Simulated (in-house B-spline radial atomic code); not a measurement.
## Th16+: [Xe] 4f14 5d6

Method: Dirac-Kohn-Sham LDA exchange-only, spherical fractional occupations, Fermi nucleus of rms radius 5.7848 fm. Calculated with a radial B-spline atomic code at the basis-set limit.

Z_r = [3n² - l(l+1)]/(2<r>); Z_e = n√(-2ε); the last column is Slater's effective charge. Values are occupation-weighted means over j. An effective charge above Z reflects the relativistic contraction of the inner shells.

| shell | electrons | ε (eV) | <r> (bohr) | Z_r | Z_e | Slater |
| --- | --- | --- | --- | --- | --- | --- |
| 1s | 2 | -109880 | 0.01412 | 106.26 | 89.87 | 89.70 |
| 2s | 2 | -20597 | 0.0585 | 102.56 | 77.82 | 85.85 |
| 2p | 6 | -17596 | 0.0541 | 92.41 | 71.92 | 85.85 |
| 3s | 2 | -5378.2 | 0.1522 | 88.70 | 59.65 | 78.75 |
| 3p | 6 | -4524.6 | 0.155 | 80.64 | 54.71 | 78.75 |
| 3d | 10 | -3630.4 | 0.1422 | 73.86 | 49.00 | 68.85 |
| 4s | 2 | -1564.4 | 0.3314 | 72.42 | 42.89 | 62.25 |
| 4p | 6 | -1280.3 | 0.3538 | 65.01 | 38.80 | 62.25 |
| 4d | 10 | -949.57 | 0.3697 | 56.81 | 33.42 | 50.85 |
| 4f | 14 | -613.46 | 0.3676 | 48.97 | 26.86 | 39.45 |
| 5s | 2 | -555.2 | 0.6826 | 54.94 | 31.94 | 32.35 |
| 5p | 6 | -462.91 | 0.7518 | 48.55 | 29.16 | 32.35 |
| 5d | 6 | -351.9 | 0.8534 | 40.43 | 25.43 | 20.25 |

The least bound orbital is 5d5/2 at -348.5 eV, and it is also the most diffuse (<r> = 0.8614 bohr).

Spin-orbit splittings of the orbital energies (j = l + 1/2 above j = l - 1/2 when positive): 2p 3429 eV, 3p 785.7 eV, 3d 161.5 eV, 4p 203.5 eV, 4d 37.8 eV, 4f 9.713 eV, 5p 50.95 eV, 5d 8.426 eV.

For the 1s electron the small component carries 12.1 % of the norm, the zero-frequency Breit interaction raises the level by 472.7 eV, self-energy by 320 eV, and vacuum polarisation lowers it by 77.24 eV.

The density falls to 0.001 bohr⁻³ at 1.953 bohr; Σ<r²> = 15.136 bohr² gives, by the non-relativistic formula and without the paramagnetism of open shells, a Langevin diamagnetic susceptibility of -11.99×10⁻⁶ cm³/mol.

The calculation behind this needed 2.6 s (wall time) on one thread (processor not recorded).
